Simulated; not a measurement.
Reaction (formal exchange of groups at the Al–C bond): `C[CH2][AlH][OH]` + `CCC=S` → `[OH][AlH][CH]=S` + `CCCC`

Computed with an electronic-structure code on PBE0-D4/def2-TZVP structures; ΔE is electronic, products minus reactants. CBS: MP2 limit from def2 TZ/QZ plus the TZ coupled-cluster correction, frozen cores. One conformer a species, not always the lowest.

`C[CH2][AlH][OH]`:

```xyz
11

C     0.524   -0.765   -1.047
C     0.362    0.657   -0.511
Al   -0.593    0.839    1.188
O    -1.209   -0.522    2.000
H    -0.444   -1.246   -1.218
H     1.065   -0.791   -1.998
H     1.076   -1.400   -0.349
H    -0.154    1.285   -1.250
H     1.344    1.133   -0.393
H    -0.854    2.223    1.909
H    -1.117   -1.414    1.669
```

`CCC=S`:

```xyz
10

C     0.986    0.642    0.144
C    -0.193   -0.254    0.519
C    -1.004   -0.614   -0.673
S    -2.560   -0.281   -0.908
H     0.634    1.593   -0.261
H     1.599    0.851    1.022
H     1.623    0.169   -0.607
H    -0.831    0.223    1.265
H     0.193   -1.187    0.953
H    -0.448   -1.142   -1.455
```

`[OH][AlH][CH]=S`:

Cartesian coordinates in Å:
```
O -1.436 1.183 0.134
Al 0.062 0.739 -0.510
C 0.799 -0.979 0.130
S -0.089 -1.804 1.205
H -1.849 0.591 0.767
H 0.762 1.691 -1.551
H 1.752 -1.421 -0.176
```

`CCCC`:

Cartesian coordinates in Å:
```
C 0.281 -1.903 0.299
C 0.153 -0.423 0.613
C -0.152 0.423 -0.613
C -0.282 1.903 -0.299
H 1.083 -2.085 -0.422
H 0.501 -2.488 1.195
H -0.644 -2.294 -0.135
H 1.079 -0.062 1.076
H -0.635 -0.270 1.359
H -1.077 0.062 -1.077
H 0.638 0.272 -1.359
H 0.641 2.295 0.138
H -1.086 2.084 0.420
H -0.500 2.488 -1.195
```

```json
{"species": "`C[CH2][AlH][OH]`", "CCSD(T)/CBS(def2) energy (Eh)": "-397.56357"}
{"species": "`CCC=S`", "CCSD(T)/CBS(def2) energy (Eh)": "-515.52102"}
{"species": "`[OH][AlH][CH]=S`", "CCSD(T)/CBS(def2) energy (Eh)": "-754.84375"}
{"species": "`CCCC`", "CCSD(T)/CBS(def2) energy (Eh)": "-158.24160"}
```

(1) Work out ΔE.

(2) What do rigid-rotor, harmonic-oscillator terms from PBE0-D4/def2-TZVP frequencies (298.15 K, 1 bar) make of the CCSD(T)/CBS value? (An estimate is asked.)

Largest T1 diagnostic among the species: 0.016.

Answers

(1) ΔE = (-754.84375) + (-158.24160) − (-397.56357) − (-515.52102) = -0.00076 Eh = -0.02 eV.

(2) The calculation gave: ΔZPE = +0.03 eV, ΔH = 0.00 eV, ΔS = -15 J/(mol·K), ΔG = +0.05 eV.

Leaving LDA and LC-ωPBE aside and taking each functional with its dispersion term where it has one, the values, not all of them listed here, spread over 0.07 eV, from BHLYP-D4 to PBE-D4. At CCSD(T), def2-SVP lies −0.03 eV from the extrapolated value and def2-TZVPP −0.01 eV. From BLYP to BHLYP (50 % exact exchange), in def2-TZVPP and without D4, ΔE moves by −0.05 eV.

Wall-clock times of runs on species here (7 to 14 atoms): PBE-D4/def2-TZVPP single point (4 runs), 2 to 3.2 s each on 2 threads; LC-wPBE/def2-TZVPP single point (3 runs), 2.7 to 2.9 s each on 2 threads; BHLYP-D4/def2-TZVPP single point (4 runs), 2.3 to 3.3 s each on 2 threads; CCSD(T)/def2-SVP single point (4 runs), 2.2 to 5.5 s each on 2 threads; CCSD(T)/def2-TZVPP single point (4 runs), 4.7 to 73 s each on 2 threads, plus one NVIDIA H100 GPU for one of the runs; PBE0-D4/def2-TZVP vibrational analysis (4 runs), 95 s to 3.1 min each on 2 threads. They ran on AMD EPYC 7B13 or Arm Neoverse V1 (where recorded). Some hosts and some GPUs were shared, and the program was a development build.
